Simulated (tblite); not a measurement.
A structure optimised at GFN2-xTB (Å):
```
atom  x, y, z in Å
C1    -2.147   -0.742    0.921
C2    -1.399   -0.088    0.043
C3    -1.760   -0.055   -1.411
C4    -0.161    0.635    0.505
C5     0.528    1.637   -0.447
Si6    2.250    1.101    0.193
C7     1.063   -0.273    0.822
C8     1.105   -1.538   -0.012
F9     2.295   -2.202    0.200
H10   -3.028   -1.288    0.628
H11   -1.905   -0.760    1.971
H12   -0.954   -0.454   -2.026
H13   -2.654   -0.646   -1.592
H14   -1.954    0.969   -1.729
H15   -0.412    1.162    1.430
H16    0.376    1.383   -1.493
H17    0.199    2.665   -0.313
H18    2.809    1.926    1.261
H19    3.253    0.717   -0.796
H20    1.113   -0.565    1.872
H21    1.065   -1.324   -1.084
H22    0.305   -2.238    0.254
```

Neutral, closed shell.

(1) Read off the bonds between heavy atoms and their formal orders.

(2) Give the structure as a SMILES string.

(3) Name the point group.

(4) Which rings does it hold (smallest set)?

(5) Describe the place of each heavy atom.

(6) What is the arrangement about C1?

(7) What is the arrangement about C2?

## Answers

(1) C1–C2 1.33 Å (double); C2–C3 1.50 Å (single); C2–C4 1.51 Å (single); C4–C5 1.54 Å (single); C5–Si6 1.91 Å (single); Si6–C7 1.92 Å (single); C7–C8 1.52 Å (single); C8–F9 1.38 Å (single); C4–C7 1.56 Å (single). Bonds to hydrogen (Å): C1–H10 1.08; C1–H11 1.08; C3–H12 1.09; C3–H13 1.09; C3–H14 1.09; C4–H15 1.09; C5–H16 1.09; C5–H17 1.09; Si6–H18 1.46; Si6–H19 1.46; C7–H20 1.09; C8–H21 1.09; C8–H22 1.10.

(2) `C=C(C)[C@@H]1C[SiH2][C@@H]1CF`, C7H13FSi. Among its features: C=C double bond, C–F bond, Si–H bond and C–Si bond.

(3) C1 (no symmetry element, even within 0.4 Å).

(4) C4–C5–Si6–C7 (4 members, 0.12 Å rms from planarity).

(5) C1: terminal =CH2 carbon; C2: fully substituted alkene carbon; C3: allylic carbon; C4: allylic carbon; C5: sp3 carbon bound to silicon; Si6: SiH2 silicon; C7: sp3 carbon bound to silicon; C8: sp3 C–F carbon; F9: alkyl fluorine.

(6) It has 3 neighbours (C2, H10, H11) and is planar (angles 122.1°, 121.8° and 116.1°, sum 360.0°, 0.00 Å off the plane of its three neighbours).

(7) It has 3 neighbours (C1, C3, C4) and is planar (angles 121.2°, 119.8° and 119.0°, sum 360.0°, 0.00 Å off the plane of its three neighbours).

These are computed values.

The GFN2-xTB geometry optimisation behind this (22 atoms in its input) took 5.6 s on one thread of Intel Xeon at 2.5 GHz, with a peak memory of 0.18 GiB. The host was shared, so the time is rough.
